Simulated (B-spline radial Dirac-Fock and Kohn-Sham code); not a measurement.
## X-ray scattering factor of Sg⁸³⁺

System: Sg⁸³⁺ in the configuration 1s2 2s2 2p6 3s2 3p6 3d5 (predicted ground configuration).

Method: configuration-average Dirac-Fock orbitals. Computed with a B-spline atomic structure program. f₀ is the Fourier transform of the spherical electron density, S the Waller-Hartree incoherent function, and s = sin θ/λ. The electron scattering factor follows from the Mott-Bethe formula f_e = 0.023934 Å⁻¹·(Z − f₀)/s².

| s (Å⁻¹) | f₀ | S | f_e (Å) |
| --- | --- | --- | --- |
| 0 | 23.000 | 0.000 | – |
| 0.07 | 22.992 | 0.007 | 405.451 |
| 0.08 | 22.990 | 0.010 | 310.432 |
| 0.1 | 22.984 | 0.015 | 198.690 |
| 0.13 | 22.973 | 0.026 | 117.584 |
| 0.16 | 22.959 | 0.039 | 77.637 |
| 0.19 | 22.943 | 0.055 | 55.066 |
| 0.24 | 22.908 | 0.088 | 34.526 |
| 0.3 | 22.857 | 0.137 | 22.110 |
| 0.37 | 22.783 | 0.207 | 14.549 |
| 0.45 | 22.681 | 0.305 | 9.848 |
| 0.56 | 22.508 | 0.468 | 6.372 |
| 0.69 | 22.259 | 0.703 | 4.210 |
| 0.86 | 21.864 | 1.071 | 2.723 |
| 1.06 | 21.306 | 1.585 | 1.804 |
| 1.32 | 20.451 | 2.358 | 1.175 |
| 1.63 | 19.278 | 3.391 | 0.781 |
| 2.01 | 17.693 | 4.742 | 0.523 |
| 2.49 | 15.603 | 6.460 | 0.349 |
| 3.09 | 13.101 | 8.462 | 0.233 |
| 3.82 | 10.522 | 10.559 | 0.157 |
| 4.73 | 8.215 | 12.644 | 0.105 |
| 5.85 | 6.538 | 14.573 | 0.070 |

f₀ starts at the number of electrons, 23, and has fallen to half at s ≈ 3.54 Å⁻¹. The sum of ⟨r²⟩ over the electrons is 0.2162 bohr². For an ion f_e diverges as s goes to zero, because of the net charge.
